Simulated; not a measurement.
`[SiH3]O[CH2][SnH3]` → `O[CH2][SnH3]` + `[SiH2]` at 500 K and 1 bar (silylene loss).

Gas-phase electronic energies from the program, PBE0-D4/def2-TZVP geometries. CCSD(T)/CBS adds triple-zeta CCSD(T) − MP2 to the extrapolated MP2 energy (def2 sets, frozen cores). This one scheme is used for every species. def2 core potentials past Kr. For Sn outer-core shells are correlated without core-valence functions, which leaves a few kJ/mol of doubt a bond. One conformer a species, not always the lowest.

```csv
species,CCSD(T)/CBS energy (Eh),H − E (kJ/mol),S (J/(mol·K))
`[SiH3]O[CH2][SnH3]`,-621.12734,254.7,460.8
`O[CH2][SnH3]`,-330.81397,200.8,377.5
`[SiH2]`,-290.19011,48.0,226.5
```

H − E and S are ideal-gas, rigid-rotor, harmonic terms from PBE0-D4/def2-TZVP, for one conformer and one mirror image of each species. 1 Eh = 2625.50 kJ/mol, R = 8.31446 J/(mol·K).

Task: By hand: ΔE, ΔH, ΔS and ΔG.

Result: ΔE = (-330.81397) + (-290.19011) − (-621.12734) = 0.12326 Eh = 323.6 kJ/mol. Δ(H − E) = 200.8 + 48.0 − 254.7 = -5.9, so ΔH = 317.7 kJ/mol. ΔS = 377.5 + 226.5 − 460.8 = 143.2 J/(mol·K). ΔG = 317.7 − 500 × (143.2)/1000 = 246.1 kJ/mol.

Task: By hand: the equilibrium constant, and the temperature at which ΔG would vanish if ΔH and ΔS stayed fixed.

Result: log₁₀ K = −ΔG/(RT ln 10) = -25.7. ΔG = 0 at ΔH/ΔS = 2219 K.

The number of gas molecules changes by +1, which sets the sign of ΔS. A doubt of 5 kJ/mol in ΔE shifts log₁₀ K by 0.5 here. Other conformers and mirror images would add mixing entropy, several J/(mol·K) or more a flexible species. Modes under 60 cm⁻¹, often nearly free rotors, make the harmonic entropy too high. These are equilibria of isolated gas molecules and say nothing of rates. Largest T1 diagnostic: 0.014 (customary marks: 0.02 for closed shells, 0.045 for open ones).

Wall-clock times of runs on species here (3 to 12 atoms): PBE0-D4/def2-TZVP relaxation (3 runs), 1.3 to 53 s each; PBE0-D4/def2-TZVP vibrational analysis (3 runs), 0.9 s to 2.1 min each. They ran on 2 to 4 threads of Intel Xeon Platinum 8488C or Intel Xeon at 2.6 GHz (where recorded). Some hosts were shared, and the program was a development build.
